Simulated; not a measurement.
Consider the ligand exchange at a Ti–C bond: `[CH3][Ti]([Cl])([Cl])[Cl]` + H₂S → `[SH][Ti]([Cl])([Cl])[Cl]` + CH₄.

Program: an electronic-structure code. Geometries: PBE0-D4/def2-TZVP. ΔE: electronic, gas phase. CBS: MP2 limit from def2 TZ/QZ plus the TZ coupled-cluster correction, frozen cores. This one scheme is used for every species. Functionals use def2-TZVPP. For Ti outer-core shells are correlated without core-valence functions, which leaves a few kJ/mol of doubt a bond. Scalar relativity is left out up to krypton. One conformer a species, not always the lowest.

| species | r2SCAN energy (Eh) |
| --- | --- |
| `[CH3][Ti]([Cl])([Cl])[Cl]` | -2270.11928 |
| H₂S | -399.37417 |
| `[SH][Ti]([Cl])([Cl])[Cl]` | -2629.04085 |
| CH₄ | -40.50087 |

Question: Work out ΔE.

Answer: ΔE = (-2629.04085) + (-40.50087) − (-2270.11928) − (-399.37417) = -0.04827 Eh = -30.3 kcal/mol. CCSD(T)/CBS gives -27.4 kcal/mol.

Question: What do rigid-rotor, harmonic-oscillator terms from PBE0-D4/def2-TZVP frequencies (298.15 K, 1 bar) make of the CCSD(T)/CBS value? (An estimate is asked.)

Answer: Computed: ΔZPE = +2.4 kcal/mol, ΔH = -25.1 kcal/mol, ΔS = -5 J/(mol·K), ΔG = -24.7 kcal/mol.

Largest T1 diagnostic among the species: 0.026, so the coupled-cluster value is less sure than usual.

From BLYP to BHLYP (50 % exact exchange), in def2-TZVPP and without D4, ΔE moves by +4.6 kcal/mol. At CCSD(T), def2-SVP lies −2.7 kcal/mol from the extrapolated value and def2-TZVPP −0.6 kcal/mol.

Wall-clock times of runs on species here (3 to 8 atoms): PBE0-D4/def2-TZVPP single point (4 runs), 0.25 to 8.6 s each; CCSD(T)/def2-SVP single point (4 runs), 0.15 to 13 s each; PBE0-D4/def2-TZVP vibrational analysis (4 runs), 1.7 s to 3.7 min each; CCSD(T)/def2-TZVPP single point (4 runs), 0.3 s to 4.4 min each. They ran on 2 to 4 threads of AMD EPYC 7R43 (where recorded). Some hosts were shared, and the program was a development build.
